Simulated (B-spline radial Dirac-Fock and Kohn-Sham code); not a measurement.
Compton profile of Pa⁴⁷⁺

System: protactinium as Pa⁴⁷⁺, 1s2 2s2 2p6 3s2 3p6 3d10 4s2 4p6 4d8.

Calculated with a radial B-spline solver, using the impulse approximation on relativistic Hartree-Fock (Dirac-Fock) wave functions, averaged over the configuration. pz is in atomic units of momentum; subshell profiles are per electron, for a selection of subshells; open shells are spread over both j values by their weights.

| pz | J total | J 3d3/2 | J 3d5/2 | J 4p1/2 | J 4d5/2 |
| --- | --- | --- | --- | --- | --- |
| 0 | 1.783 | 0.0243 | 0.0251 | 0.0661 | 0.0527 |
| 0.66 | 1.777 | 0.0243 | 0.0251 | 0.0661 | 0.0527 |
| 0.9 | 1.771 | 0.0243 | 0.0251 | 0.0661 | 0.0527 |
| 1.2 | 1.761 | 0.0243 | 0.0251 | 0.0660 | 0.0527 |
| 1.7 | 1.739 | 0.0243 | 0.0251 | 0.0656 | 0.0527 |
| 2.3 | 1.701 | 0.0243 | 0.0251 | 0.0645 | 0.0526 |
| 3.2 | 1.623 | 0.0243 | 0.0251 | 0.0611 | 0.0522 |
| 4.3 | 1.493 | 0.0243 | 0.0251 | 0.0532 | 0.0504 |
| 5.9 | 1.260 | 0.0242 | 0.0250 | 0.0368 | 0.0437 |
| 8.1 | 0.9422 | 0.0237 | 0.0244 | 0.0165 | 0.0279 |
| 11 | 0.6508 | 0.0220 | 0.0224 | 0.00645 | 0.0103 |
| 15 | 0.4364 | 0.0175 | 0.0175 | 0.00565 | 0.00325 |
| 21 | 0.2547 | 0.00980 | 0.00939 | 0.00247 | 0.00281 |
| 29 | 0.1295 | 0.00355 | 0.00320 | 0.000461 | 0.00133 |
| 39 | 0.06219 | 0.000910 | 0.000763 | 0.000345 | 0.000343 |

J(0) = 1.783. The 4p3/2 subshell gives the largest part, 16 %.

Mean momentum ⟨p⟩ by subshell (a.u.): 1s1/2 109, 2s1/2 38.8, 2p1/2 50.3, 2p3/2 40.8, 3s1/2 19.5, 3p1/2 23.2, 3p3/2 20.4, 3d3/2 24.4, 3d5/2 23.5, 4s1/2 11.5, 4p1/2 12.9, 4p3/2 11.9, 4d3/2 13.5, 4d5/2 13.1.
